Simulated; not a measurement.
Isoelectronic series with 6 electrons, all held in the configuration [He] 2s2 2p2, which need not be the ground one along the series. Calculated with a radial shooting solver on a logarithmic mesh with Libxc functionals: scalar-relativistic Kohn-Sham, PBE, spin-polarised, spherical densities, point nucleus; open shells are filled with parallel spins first (spin-orbit coupling, left out, can overturn this in heavy ions). Total energies (hartree) and orbital eigenvalues (eV) (* marks an orbital that is empty in some or all of the ions):

| ion | E (hartree) | 3s down* | 3s up* | 2p down* | 2p up | 2s down | 2s up | 1s down |
|---|---|---|---|---|---|---|---|---|
| Ta67+ | -8372.4974 | -7650.144 | -7670.187 | -16699.82 | -16779.45 | -18000.87 | -18069.76 | -74749.53 |
| Re69+ | -8887.4232 | -8143.649 | -8164.484 | -17724.18 | -17806.27 | -19175.46 | -19246.75 | -79403.27 |
| Ir71+ | -9422.1901 | -8656.855 | -8678.507 | -18782.48 | -18867.05 | -20400.17 | -20473.89 | -84239.97 |
| Au73+ | -9977.4661 | -9190.418 | -9212.913 | -19875.14 | -19962.20 | -21677.02 | -21753.24 | -89266.08 |
| Tl75+ | -10553.9779 | -9745.051 | -9768.418 | -21002.58 | -21092.15 | -23008.26 | -23087.01 | -94488.61 |
| Bi77+ | -11152.5178 | -10321.53 | -10345.80 | -22165.24 | -22257.33 | -24396.31 | -24477.64 | -99915.23 |
| At79+ | -11773.9523 | -10920.71 | -10945.91 | -23363.58 | -23458.22 | -25843.87 | -25927.83 | -105554.3 |
| Fr81+ | -12419.2316 | -11543.51 | -11569.69 | -24598.07 | -24695.28 | -27353.86 | -27440.52 | -111415.1 |
| Ac83+ | -13089.4007 | -12190.96 | -12218.15 | -25869.20 | -25969.00 | -28929.56 | -29018.97 | -117507.8 |
| Pa85+ | -13785.6136 | -12864.18 | -12892.42 | -27177.48 | -27279.89 | -30574.57 | -30666.79 | -123843.6 |
| Np87+ | -14509.1492 | -13564.41 | -13593.75 | -28523.43 | -28628.47 | -32292.90 | -32388.01 | -130434.9 |
| Am89+ | -15261.4309 | -14293.04 | -14323.53 | -29907.58 | -30015.29 | -34089.05 | -34187.11 | -137295.6 |
| Bk91+ | -16044.0505 | -15051.61 | -15083.30 | -31330.50 | -31440.90 | -35968.05 | -36069.13 | -144441.4 |
| Es93+ | -16858.7974 | -15841.84 | -15874.80 | -32792.76 | -32905.88 | -37935.59 | -38039.77 | -151889.7 |
| Md95+ | -17707.6947 | -16665.68 | -16699.97 | -34294.96 | -34410.83 | -39998.13 | -40105.49 | -159660.4 |
| Lr97+ | -18593.0446 | -17525.34 | -17561.05 | -35837.70 | -35956.36 | -42163.03 | -42273.65 | -167776.0 |
| Db99+ | -19517.4858 | -18423.34 | -18460.54 | -37421.60 | -37543.09 | -44438.79 | -44552.76 | -176262.4 |
| Bh101+ | -20484.0671 | -19362.59 | -19401.37 | -39047.31 | -39171.68 | -46835.23 | -46952.66 | -185149.7 |
| Mt103+ | -21496.3439 | -20346.46 | -20386.93 | -40715.50 | -40842.78 | -49363.90 | -49484.87 | -194472.7 |
| Rg105+ | -22558.5055 | -21378.89 | -21421.17 | -42426.81 | -42557.07 | -52038.39 | -52163.01 | -204272.8 |
| Mc109+ | -24853.5106 | -23609.18 | -23655.51 | -45981.57 | -46117.96 | -57893.59 | -58025.84 | -225510.9 |
| Ts111+ | -26099.8188 | -24819.56 | -24868.18 | -47826.38 | -47965.95 | -61118.46 | -61254.71 | -237081.6 |

Time and hardware: 22 timed runs behind this took 0.09 to 0.11 s of wall time each (median 0.1 s), on one thread (processor not recorded).
